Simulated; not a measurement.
Species: O V. Configuration: [He] 2s2 (the NIST ground configuration). Calculated with a radial shooting solver on a logarithmic mesh with Libxc functionals: Dirac Kohn-Sham, LDA (Slater exchange, Perdew-Wang correlation), spin-unpolarised, spherical densities, point nucleus.

Radial electron density D(r) = 4 pi r^2 rho(r):

r (bohr),D(r) (e/bohr)
0.01863,1.038
0.02275,1.449
0.02757,1.969
0.03367,2.664
0.04113,3.526
0.04983,4.504
0.06086,5.635
0.07434,6.784
0.09007,7.759
0.11,8.440
0.1344,8.569
0.1641,7.998
0.1989,6.803
0.2429,5.118
0.2967,3.416
0.3595,2.216
0.4391,1.696
0.5363,1.844
0.6498,2.231
0.7936,2.400
0.9694,2.070
1.184,1.372
1.435,0.6963
1.752,0.2433
2.14,0.05612
2.593,0.008625
3.167,0.0006873

D(r) has 2 maxima, at r = 0.127, 0.775 bohr, and minima at 0.457 bohr, inside which lie 2.07 electrons.

The calculation behind this took 0.03 s on one thread (processor not recorded).
